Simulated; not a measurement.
System: ethenyl(trihydroxy)silane, C$_{2}$H$_{6}$O$_{3}$Si, net charge 0, singlet state. SMILES: [Si](O)(O)(O)C=C

Atoms: C1, C2, Si3, O4, O5, O6, H7, H8, H9, H10, H11, H12. Bonds: C1-C2, C1-H7, C1-H8, C2-Si3, C2-H9, Si3-O4, Si3-O5, Si3-O6, O4-H10, O5-H11, O6-H12.

Optimised bond lengths (Å) and angles (degrees) at several levels: HF/def2-TZVP with the program; r2SCAN/def2-TZVP with the program; B3LYP-D3(BJ)/def2-TZVP with the program.

```tsv
coordinate	HF/def2-TZVP	r2SCAN/def2-TZVP	B3LYP-D3(BJ)/def2-TZVP
C1-C2	1.321	1.334	1.332
C1-H7	1.076	1.087	1.085
C2-Si3	1.855	1.847	1.849
C2-H9	1.079	1.090	1.087
Si3-O4	1.625	1.646	1.648
Si3-O5	1.620	1.639	1.641
Si3-O6	1.617	1.635	1.638
O4-H10	0.940	0.961	0.960
C2-C1-H7	122.0	121.6	121.7
C2-C1-H8	122.2	122.4	122.4
H7-C1-H8	115.8	116.0	115.9
C1-C2-Si3	124.2	123.4	123.7
C1-C2-H9	117.7	117.9	118.1
```
